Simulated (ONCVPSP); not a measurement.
A failed generation for francium

Input:

```
# ATOM AND REFERENCE CONFIGURATION
# atsym  z   nc   nv     iexc    psfile
  Fr 87.00   13    3  -116133      upf
#
#   n    l    f
    1    0    2.00
    2    0    2.00
    2    1    6.00
    3    0    2.00
    3    1    6.00
    3    2   10.00
    4    0    2.00
    4    1    6.00
    4    2   10.00
    4    3   14.00
    5    0    2.00
    5    1    6.00
    5    2   10.00
    6    0    2.00
    6    1    6.00
    7    0    1.00
#
# PSEUDOPOTENTIAL AND OPTIMIZATION
# lmax
    2
#
#   l,   rc,      ep,       ncon, nbas, qcut
    0    2.85    0.00    4    9    7.10
    1    3.00    0.00    4    8    5.20
    2    3.00    0.10    4    8    4.20
#
# LOCAL POTENTIAL
# lloc, lpopt,  rc(5),   dvloc0
    4    2    2.75    6.00
#
# VANDERBILT-KLEINMAN-BYLANDER PROJECTORs
# l, nproj, debl
    0    2    2.30
    1    1    3.60
    2    1    3.80
#
# MODEL CORE CHARGE
# icmod, fcfact, rcfact
    3    3.00    1.25
#
# LOG DERIVATIVE ANALYSIS
# epsh1, epsh2, depsh
   -3.00    5.00    0.02
#
# OUTPUT GRID
# rlmax, drl
    6.00    0.01
#
# TEST CONFIGURATIONS
# ncnf
    4
# nvcnf
#   n    l    f
    3
    6    0    2.00
    6    1    6.00
    7    0    0.00
#
    3
    6    0    2.00
    6    1    6.00
    7    0    0.50
#
    4
    6    0    2.00
    6    1    6.00
    7    0    0.00
    7    1    1.00
#
    3
    6    0    2.00
    6    1    5.00
    7    0    1.00
#
```

```bash
oncvpsp.x < Fr.dat > Fr.out
```

End of the output:

```

Calculating optimized projector #   1

 for l=   0

    Fraction of norm inside rc  0.954845
    Optimizing pswf for qcut=   7.10 a_B^-1,  ecut=  25.18 Ha
    Residual kinetic energy error=  9.96D-10 Ha
 ERROR pspot:  first pseudo wave function has node,          program will stop
 ERROR pspot: try changing psp parameters for this l
```

Why did it fail, and what change makes it run?

The run stopped because the optimised pseudo-wave of the first projector has a node, so the radial equation cannot be inverted for a potential. A run that differs only in the following succeeds: s: qcut 5.4; p: qcut 3.9; d: qcut 3.2. The answer isn't unique; the calculation gave this one.

Timing: of two timed runs behind this (1 unconverged or failed), the shorter lasted 0.39 s of wall time and the longer 6.4 s, on one thread (processor not recorded).
